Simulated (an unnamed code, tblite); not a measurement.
Spin states of cis-[Co(py)2(ox)2]2- (C14H10CoN2O8²⁻), formally d⁷, each relaxed with PBE-D4/def2-SVP in the unnamed code. Electronic energies in the gas phase.

The 6-31G sets use Cartesian d functions. The xTB rows come from tblite. B3LYP takes the VWN-RPA correlation. Correlated methods freeze 29 core orbitals; core or outer-core shells of Co are correlated, in sets that lack core-valence functions. The rows differ in basis, and correlated rows in double-zeta sets carry the largest basis error. Single mean-field runs in def2-TZVP are fitted with def2-universal-jkfit. A multiply charged anion in the gas phase is held together partly by the finite basis. HOMO above LUMO, or a gap near zero within one spin, warns that the state may not be the lowest or that an electron is smeared out. The name describes the quartet; other states may take another shape.

Doublet geometry (C2 within 0.1 Å):

```xyz
35

Co   -0.124    0.808    0.445
N     1.408   -0.051   -0.371
C     1.427   -0.323   -1.712
C     2.596   -0.664   -2.387
C     3.824   -0.729   -1.688
C     3.794   -0.425   -0.302
C     2.591   -0.091    0.311
H     0.455   -0.234   -2.217
H     2.543   -0.881   -3.467
H     4.765   -0.982   -2.202
H     4.712   -0.454    0.308
H     2.505    0.142    1.382
N    -1.299   -0.661   -0.021
C    -1.082   -1.916    0.476
C    -2.043   -2.921    0.410
C    -3.302   -2.659   -0.180
C    -3.522   -1.346   -0.675
C    -2.517   -0.389   -0.576
H    -0.100   -2.065    0.950
H    -1.804   -3.916    0.822
H    -4.085   -3.432   -0.232
H    -4.478   -1.068   -1.147
H    -2.625    0.639   -0.952
O     0.985    2.341    0.824
C     0.900    3.276   -0.083
O     1.499    4.353   -0.050
C    -0.042    2.910   -1.281
O    -0.234    3.682   -2.222
O    -0.572    1.714   -1.185
O     0.306    0.016    2.139
C    -0.471    0.419    3.116
O    -0.344    0.073    4.292
C    -1.617    1.380    2.651
O    -2.450    1.814    3.451
O    -1.598    1.641    1.372
```

Quartet geometry (C2 within 0.1 Å):

```xyz
35

Co    0.4044    0.9861    0.6024
N    -1.4550    0.3281   -0.1936
C    -2.2072   -0.5384    0.5239
C    -3.4881   -0.9332    0.1216
C    -4.0268   -0.4123   -1.0708
C    -3.2413    0.4959   -1.8065
C    -1.9675    0.8401   -1.3374
H    -1.7317   -0.8950    1.4546
H    -4.0587   -1.6405    0.7447
H    -5.0345   -0.7008   -1.4137
H    -3.6139    0.9420   -2.7435
H    -1.2867    1.5431   -1.8525
N     1.2511   -0.8298   -0.1135
C     1.6119   -0.9185   -1.4147
C     2.2708   -2.0372   -1.9371
C     2.5789   -3.1154   -1.0849
C     2.2082   -3.0109    0.2697
C     1.5500   -1.8579    0.7152
H     1.3545   -0.0331   -2.0223
H     2.5440   -2.0573   -3.0044
H     3.1003   -4.0099   -1.4646
H     2.4304   -3.8204    0.9846
H     1.2238   -1.6942    1.7592
O    -0.6428    2.3484    1.6884
C    -0.8798    2.0748    2.9341
O    -1.4605    2.8037    3.7489
C    -0.3626    0.6451    3.3832
O    -0.4734    0.2654    4.5541
O     0.1418   -0.0544    2.4020
O     0.6421    1.9639   -1.2354
C     1.7277    2.6813   -1.3508
O     1.9945    3.4361   -2.2921
C     2.7452    2.4769   -0.1516
O     3.8514    3.0317   -0.1809
O     2.2994    1.6970    0.7840
```

Run but left out: HF/6-31G, HF/def2-SVP, HF/def2-TZVP, MP2/def2-SVP (doublet: ⟨S²⟩ 2.28 to 2.64, where a pure state has 0.75).

Only these spin states were relaxed.

```tsv
level	quartet − doublet (kJ/mol)	lowest of these	remarks
GFN2-xTB	151.7	doublet	–
LDA (SPW92)/def2-TZVP	113.0	doublet	HOMO above zero (doublet), HOMO above zero (quartet), gap within one spin near zero (quartet), spin-contaminated (⟨S²⟩ 3.95) (quartet)
PBE-D4/def2-TZVP	52.9	doublet	HOMO above zero (doublet), HOMO above zero (quartet), spin-contaminated (⟨S²⟩ 3.92) (quartet)
r2SCAN-D4/def2-TZVP	17.3	doublet	HOMO above zero (doublet), HOMO above zero (quartet), spin-contaminated (⟨S²⟩ 3.88) (quartet)
B97M-V/def2-TZVP	16.4	doublet	HOMO above zero (doublet), HOMO above zero (quartet), gap within one spin near zero (doublet)
B3LYP-D4/6-31G	-40.1	quartet	HOMO above zero (doublet), HOMO above zero (quartet)
PBE0-D4/def2-TZVP	-79.3	quartet	HOMO above zero (doublet), HOMO above zero (quartet)
RPA@PBE/def2-SVP	-2.3	quartet	spin-contaminated (⟨S²⟩ 3.97) (quartet)
```

| state | donor atoms | mean metal–ligand distance (Å) | range (Å) | Mulliken spin on the metal (PBE0) |
| --- | --- | --- | --- | --- |
| doublet | 6 | 1.929 | 1.92–1.94 | 0.15 |
| quartet | 6 | 2.085 | 2.03–2.13 | 2.77 |

⟨S²⟩ at PBE0-D4/def2-TZVP: doublet 0.78 (pure 0.75), quartet 3.77 (pure 3.75). The unpaired electrons of the doublet sit mostly on the ligands.

Change of the quartet − doublet gap on mixing in exact exchange, in kJ/mol: PBE to PBE0 (25 % exact exchange) -132.2.

The xTB methods have no term that favours high spin, so they put low spin too low.

Run times (inputs of 35 atoms), wall time on 2 threads of AMD EPYC 7R13, plus one NVIDIA H100 GPU: B3LYP-D4/6-31G single point in the unnamed code (2 runs), 11 to 17 s each on one NVIDIA H100 GPU, with 2 threads; PBE-D4/def2-TZVP single point in the unnamed code (2 runs), 15 to 20 s each on one NVIDIA H100 GPU, with 2 threads; PBE0-D4/def2-TZVP single point in the unnamed code (2 runs), 21 to 25 s each on one NVIDIA H100 GPU, with 2 threads; r2SCAN-D4/def2-TZVP single point in the unnamed code (2 runs), 22 to 31 s each on one NVIDIA H100 GPU, with 2 threads; PBE-D4/def2-SVP relaxation in the unnamed code (2 runs), 83 s to 3.7 min each on one NVIDIA H100 GPU, with 2 threads. The hosts and some GPUs were shared, so the times are rough. The unnamed code was a development build.
